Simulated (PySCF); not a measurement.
# Gas-phase XPS of 2,3-difluoropyridine, computed

Compound: 2,3-difluoropyridine, C₅H₃F₂N.
Numbering: `[F:1][c:2]1[cH:3][cH:4][cH:5][n:6][c:7]1[F:8]`

Theory: delta-SCF UKS SCAN, pcX-2 on the ionised atom, pcseg-1 elsewhere, spin-free X2C in PySCF. Each binding energy is the total energy of the core-ionised species, with the hole localised on one atom, minus that of the ground state; both are solved self-consistently, so orbital relaxation is included.

Question: What binding energy does each computed site have?

Answer: 
```tsv
atom(s)	bonded to	level	binding energy (eV)	above the level's lowest (eV)	count
F1	C	F 1s	693.65	+0.22	1
C2	F and 2 C (aromatic in the SMILES)	C 1s	293.50	+2.31	1
C3	2 C (aromatic in the SMILES) and H	C 1s	291.58	+0.39	1
C4	2 C (aromatic in the SMILES) and H	C 1s	291.19	0.00	1
C5	N (aromatic in the SMILES), C (aromatic in the SMILES) and H	C 1s	291.85	+0.66	1
N6	2 C (aromatic in the SMILES)	N 1s	405.39	0.00	1
C7	F, N (aromatic in the SMILES) and C (aromatic in the SMILES)	C 1s	294.10	+2.91	1
F8	C	F 1s	693.43	0.00	1
```

Lowest listed C 1s: C4, bonded to 2 C (aromatic in the SMILES) and H. Highest, 2.91 eV above it: C7, bonded to F, N (aromatic in the SMILES) and C (aromatic in the SMILES).

The 2 F 1s values lie within 0.22 eV of each other; Gaussian lines of 0.5 eV full width would blend them into one maximum.

Question: Which effective nuclear charge Zeff reproduces each element's mean 1s value in the hydrogen-like formula E = 13.606 eV × Zeff²?

Answer: C (Z = 6): mean 292.4 eV, Zeff = 4.64, Z − Zeff = 1.36; N (Z = 7): mean 405.4 eV, Zeff = 5.46, Z − Zeff = 1.54; F (Z = 9): mean 693.5 eV, Zeff = 7.14, Z − Zeff = 1.86. Means run over the listed sites, weighted by atom count.

Question: Which photon energy gives electrons from C 1s of C4 a kinetic energy of 100 eV, and what is their de Broglie wavelength?

Answer: hν = 291.19 + 100 = 391.19 eV, recoil neglected; λ = 12.264 Å/√(E/eV) = 1.23 Å.

Isolated species at its PBE0-D3(BJ)/def2-SVP geometry, gas phase.

Run time: the PySCF run behind this (11 atoms in its input) took 59 s of wall time on one thread (processor not recorded).
